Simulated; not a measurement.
System: ZnCl (charge +1, singlet). SMILES: [Cl][Zn+]
Geometry: optimised at B3LYP-D3(BJ)/def2-TZVP.

Property: vertical triplet-singlet gap (E(triplet) - E(singlet); each state is the SCF solution reached for its spin), in eV. Frozen core in correlated methods unless marked; unrestricted references for open shells; no spin-orbit coupling. The frozen core is the preceding noble-gas configuration, with the filled d and f shells of earlier blocks. No relativistic terms. CBS(X,Y): correlation extrapolated as X^-3; Hartree-Fock from the larger set.

```csv
level,program,vertical triplet-singlet gap (eV)
HF/def2-TZVPPD,unnamed code,1.96
HF/def2-QZVPPD,unnamed code,1.97
SVWN5/def2-TZVPD,unnamed code,2.68
PBE0/def2-TZVPD,unnamed code,2.55
CAM-B3LYP/def2-TZVPD,unnamed code,2.43
MP2/def2-TZVPPD,unnamed code,2.74
"MP2/CBS(def2-TZVPPD,def2-QZVPPD)",unnamed code,2.79
```

Question: Estimate the value at CCSD(T)/CBS(def2-TZVPPD,def2-QZVPPD) as computed with an electronic-structure code.

Answer: 2.70 eV, so MP2/CBS(def2-TZVPPD,def2-QZVPPD) differs from it by 0.09 eV.
